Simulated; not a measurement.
Species: neutral flerovium. Configuration: [Rn] 5f14 6d10 7s2 7p2 (a chosen configuration; the ground configuration is not known).

Calculated with a radial shooting solver on a logarithmic mesh with Libxc functionals: scalar-relativistic Kohn-Sham, exchange-only LDA, spin-polarised, spherical densities, finite nucleus; open shells are filled with parallel spins first (spin-orbit coupling, left out, can overturn this in heavy ions); Fermi nuclear charge, rms radius 6.1 fm (estimated from 0.836 A^(1/3) + 0.57 fm).

Energy parts (hartree):
| part | energy |
|---|---|
| total | -49194.9160 |
| kinetic | 66157.7694 |
| electron-nucleus | -132078.8734 |
| Hartree | 17396.9967 |
| exchange | -670.8087 |

Orbitals (lengths in bohr, moments of r in powers of bohr; r(90%) holds 90 % of the orbital's charge):
orbital  occ.  eigenvalue (hartree)  r(90%)
1s up       1             -7411.533  0.0182
1s down     1             -7411.533  0.0182
2s up       1             -1522.489  0.0632
2s down     1             -1522.489  0.0632
2p up       3             -1129.098  0.0669
2p down     3             -1129.098  0.0669
3s up       1             -409.8522   0.154
3s down     1             -409.8520   0.154
3p up       3             -305.1983   0.172
3p down     3             -305.1981   0.172
3d up       5             -243.9523   0.164
3d down     5             -243.9522   0.164
4s up       1             -118.1024   0.318
4s down     1             -118.1022   0.318
4p up       3             -84.26880   0.362
4p down     3             -84.26858   0.362
4d up       5             -61.00426   0.382
4d down     5             -61.00405   0.382
4f up       7             -39.71790   0.373
4f down     7             -39.71770   0.373
5s up       1             -31.21175   0.614
5s down     1             -31.21141   0.614
5p up       3             -19.86201   0.719
5p down     3             -19.86164   0.719
5d up       5             -11.32500   0.823
5d down     5             -11.32450   0.823
5f up       7              -3.56230    1.01
5f down     7              -3.56168    1.01
6s up       1              -5.92961    1.24
6s down     1              -5.92881    1.24
6p up       3              -2.80612    1.57
6p down     3              -2.80523    1.57
6d up       5              -0.59169    2.34
6d down     5              -0.58202    2.29
7s up       1              -0.54689    3.20
7s down     1              -0.51517    3.10
7p up       2              -0.11617    5.59
7p down     0              -0.05135    5.72

The highest occupied level is 7p up at -3.161 eV. The spin density at the nucleus is -156.7 e/bohr^3 (1s -2.1, 2s 0.9, 3s 0.3, 4s -0.1, 5s 0.1, 6s 2.2, 7s -158.0).

The run behind this took 0.26 s of wall time on one thread (processor not recorded).
